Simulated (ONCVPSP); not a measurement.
**Pm (Z = 61): ONCV pseudisation with LDA (Perdew-Wang 92), fully relativistic reference atom.**

* Element: promethium
* Generator: ONCVPSP 4.0.1
* Type: optimised norm-conserving Vanderbilt (ONCV)
* Functional: LDA (Perdew-Wang 92)
* Relativity: fully relativistic
* Frozen core: [Kr] 4d10 4f4
* Valence charge: 11
* Reference configuration: 5s2 5p6 5d1 6s2
* Partial waves: 5s+6s: rc 2.70 bohr, ncon 3, nbas 7, qcut 5.1 1/bohr, 2 projectors; 5p: rc 2.05 bohr, ncon 3, nbas 7, qcut 8.3 1/bohr, 3 projectors, debl 2.9 Ha; 5d: rc 2.95 bohr, ncon 4, nbas 9, qcut 5 1/bohr, 3 projectors, debl 3.5 Ha
* Local potential: polynomial inside 1.95 bohr (lpopt 5, dvloc0 0 Ha)
* Core correction: none

Open shells are filled in proportion to 2j + 1.

Q: Does the generator finish with these settings?

A: Yes, a potential is produced and its reference levels are reproduced.

Q: Estimate the cutoffs (Ha) at which the residual kinetic energy of the hardest occupied pseudo-wave falls to 1 and 0.1 mHa per electron.

A: 20 Ha and 24 Ha.

Q: What does a ghost test show?

A: No bound ghost flagged; no localised positive-energy state flagged.

Q: Which valence shell sets the plane-wave cutoff?

A: 5p: 20 Ha for 1 mHa per electron, against 7 Ha for 5d.

Q: Tests: 5s2 5p6 5d1 6s1; 5s2 5p6 5d1 6s0; 5s2 5p6 5d0 6s0; 5s2 5p6 5d2 6s0. Which has the largest error in its energy relative to the reference configuration, and how large is it?

A: 5s2 5p6 5d0 6s0, with -40 meV (all-electron minus pseudo) on +38.21 eV.

Run time: the ONCVPSP run behind this took 9 s on one thread (processor not recorded).
